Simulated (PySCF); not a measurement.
Someone meant to run HF/3-21G run with PySCF on H₈Ge₃, charge +1, doublet, geometry from GFN2-xTB (a state made from the parent by changing its charge; the spin is typed, not shown lowest).

The PySCF input:
```python
from pyscf import gto, scf

mol = gto.Mole()
mol.atom = '''
Ge    1.78528735    0.89057051   -0.00960923
Ge    0.20523170   -1.06507805   -0.09894082
Ge   -1.98637688    0.15301116    0.10655313
H     3.14142879    0.25081347   -0.12721442
H     1.45956116    1.79025496   -1.16840369
H     1,57640542    1.58274076    1.30781361
H     0.43853625   -2.08396324    1.00690875
H     0.32611648   -1.88430689   -1.37554266
H    -2.09250684    1.09563826   -1.05900460
H    -1.97566258    0.88812406    1.41721270
H    -3.00642831   -0.95141696    0.06213160
'''
mol.basis = '3-21g'
mol.charge = 1
mol.spin = 1
mol.verbose = 4
mol.build()

mf = scf.UHF(mol)
mf.kernel()
```

It wrote (shortened):

```
cycle= 9 E= -6199.51691598068  delta_E= -0.00356  |g|= 0.308  |ddm|= 0.0618
cycle= 10 E= -6199.51777306176  delta_E= -0.000857  |g|= 0.307  |ddm|= 0.0235
cycle= 11 E= -6199.48887850927  delta_E= 0.0289  |g|= 0.344  |ddm|= 0.129
cycle= 12 E= -6199.52109317597  delta_E= -0.0322  |g|= 0.304  |ddm|= 0.16
cycle= 13 E= -6199.51655450146  delta_E= 0.00454  |g|= 0.309  |ddm|= 0.048
cycle= 14 E= -6199.97959646194  delta_E= -0.463  |g|= 0.124  |ddm|= 1.41
cycle= 15 E= -6199.96936579126  delta_E= 0.0102  |g|= 0.154  |ddm|= 0.0888
cycle= 16 E= -6199.49965925901  delta_E= 0.47  |g|= 0.337  |ddm|= 1.44
cycle= 17 E= -6199.50663793225  delta_E= -0.00698  |g|= 0.326  |ddm|= 0.0241
cycle= 18 E= -6199.50439915537  delta_E= 0.00224  |g|= 0.332  |ddm|= 0.0299
cycle= 19 E= -6199.51185449385  delta_E= -0.00746  |g|= 0.32  |ddm|= 0.0371
cycle= 20 E= -6199.51635574422  delta_E= -0.0045  |g|= 0.313  |ddm|= 0.0171
cycle= 21 E= -6199.51804000627  delta_E= -0.00168  |g|= 0.311  |ddm|= 0.0118
cycle= 22 E= -6199.52036706834  delta_E= -0.00233  |g|= 0.306  |ddm|= 0.0189
cycle= 23 E= -6199.96044294494  delta_E= -0.44  |g|= 0.177  |ddm|= 1.46
cycle= 24 E= -6199.95668086633  delta_E= 0.00376  |g|= 0.186  |ddm|= 0.0284
cycle= 25 E= -6199.98815957844  delta_E= -0.0315  |g|= 0.0933  |ddm|= 0.303
cycle= 26 E= -6199.53963555228  delta_E= 0.449  |g|= 0.279  |ddm|= 1.41
cycle= 27 E= -6199.54194002326  delta_E= -0.0023  |g|= 0.273  |ddm|= 0.0265

cycle= 28 E= -6200.18260528893  delta_E= -0.641  |g|= 0.118  |ddm|= 0.955
cycle= 29 E= -6200.18589635752  delta_E= -0.00329  |g|= 0.109  |ddm|= 0.0424
cycle= 30 E= -6200.1864957577  delta_E= -0.000599  |g|= 0.107  |ddm|= 0.00888
cycle= 31 E= -6199.50591356614  delta_E= 0.681  |g|= 0.329  |ddm|= 0.964
cycle= 32 E= -6200.18447518687  delta_E= -0.679  |g|= 0.114  |ddm|= 0.961
cycle= 33 E= -6199.97593966241  delta_E= 0.209  |g|= 0.137  |ddm|= 1.06
cycle= 34 E= -6199.97120486251  delta_E= 0.00473  |g|= 0.149  |ddm|= 0.0514
cycle= 35 E= -6200.19202375504  delta_E= -0.221  |g|= 0.088  |ddm|= 1.05
cycle= 36 E= -6200.19447184919  delta_E= -0.00245  |g|= 0.0795  |ddm|= 0.208
cycle= 37 E= -6200.19988802085  delta_E= -0.00542  |g|= 0.0503  |ddm|= 0.142
cycle= 38 E= -6200.2033611483  delta_E= -0.00347  |g|= 0.012  |ddm|= 0.141
cycle= 39 E= -6200.20366858137  delta_E= -0.000307  |g|= 0.00393  |ddm|= 0.0391
cycle= 40 E= -6200.20371611895  delta_E= -4.75e-05  |g|= 0.00285  |ddm|= 0.0132
cycle= 41 E= -6200.20373987464  delta_E= -2.38e-05  |g|= 0.00135  |ddm|= 0.0107
cycle= 42 E= -6200.20375244966  delta_E= -1.26e-05  |g|= 0.000859  |ddm|= 0.0108
cycle= 43 E= -6200.20375851857  delta_E= -6.07e-06  |g|= 0.000601  |ddm|= 0.00677
cycle= 44 E= -6200.2037619309  delta_E= -3.41e-06  |g|= 0.000552  |ddm|= 0.00412
cycle= 45 E= -6200.20376934514  delta_E= -7.41e-06  |g|= 0.000452  |ddm|= 0.01
cycle= 46 E= -6200.20377844226  delta_E= -9.1e-06  |g|= 0.000316  |ddm|= 0.0171
cycle= 47 E= -6200.2037831929  delta_E= -4.75e-06  |g|= 0.0002  |ddm|= 0.0148
cycle= 48 E= -6200.2037852702  delta_E= -2.08e-06  |g|= 9.13e-05  |ddm|= 0.0142
cycle= 49 E= -6200.20378546803  delta_E= -1.98e-07  |g|= 2.72e-05  |ddm|= 0.00511
cycle= 50 E= -6200.20378547081  delta_E= -2.78e-09  |g|= 1.46e-05  |ddm|= 0.000183
SCF not converged.
SCF energy = -6200.20378547081 after 50 cycles  <S^2> = 0.86247685  2S+1 = 2.1094804
```

Diagnose this run.

A coordinate of atom 6 has a decimal comma. PySCF takes the comma as a separator and reads the position as (1, 57640542, 1.58274076) Å, so this hydrogen is torn off the molecule. The SCF oscillates and stops at the 50-cycle limit (`SCF not converged.`), by then nearly settled on the energy of that wrong structure, so more cycles are no cure. Mend: use a decimal point.
```diff
 mol.atom = '''
-Ge    1.78528735    0.89057051   -0.00960923
-Ge    0.20523170   -1.06507805   -0.09894082
-Ge   -1.98637688    0.15301116    0.10655313
-H     3.14142879    0.25081347   -0.12721442
-H     1.45956116    1.79025496   -1.16840369
-H     1,57640542    1.58274076    1.30781361
-H     0.43853625   -2.08396324    1.00690875
-H     0.32611648   -1.88430689   -1.37554266
-H    -2.09250684    1.09563826   -1.05900460
-H    -1.97566258    0.88812406    1.41721270
-H    -3.00642831   -0.95141696    0.06213160
+    Ge    1.785287    0.890571   -0.009609
+    Ge    0.205232   -1.065078   -0.098941
+    Ge   -1.986377    0.153011    0.106553
+    H     3.141429    0.250813   -0.127214
+    H     1.459561    1.790255   -1.168404
+    H     1.576405    1.582741    1.307814
+    H     0.438536   -2.083963    1.006909
+    H     0.326116   -1.884307   -1.375543
+    H    -2.092507    1.095638   -1.059005
+    H    -1.975663    0.888124    1.417213
+    H    -3.006428   -0.951417    0.062132
 '''
```
The mended run converges to -6200.29380 Eh.
